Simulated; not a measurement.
Values are calculated unless marked as measured or tabulated.
The oxygen ion O3+, configuration [He] 2s2 3p1 (not the ground configuration). Code: a radial shooting solver on a logarithmic mesh with Libxc functionals. Model: scalar-relativistic Kohn-Sham, PBE, spin-polarised, spherical densities, finite nucleus; open shells are filled with parallel spins first; Fermi nuclear charge, rms radius 2.6991 fm.

X-ray form factor f0, the Fourier transform of the density (f0(0) = 5):

| sin(theta)/lambda (1/angstrom) | f0 (electrons) |
|---|---|
| 0.05 | 4.830 |
| 0.1 | 4.410 |
| 0.15 | 3.923 |
| 0.2 | 3.503 |
| 0.25 | 3.180 |
| 0.3 | 2.926 |
| 0.4 | 2.504 |
| 0.5 | 2.148 |
| 0.6 | 1.874 |
| 0.8 | 1.558 |
| 1 | 1.386 |
| 1.25 | 1.206 |
| 1.5 | 1.024 |
| 2 | 0.696 |

Run time: the run behind this needed 0.12 s on one thread (processor not recorded).
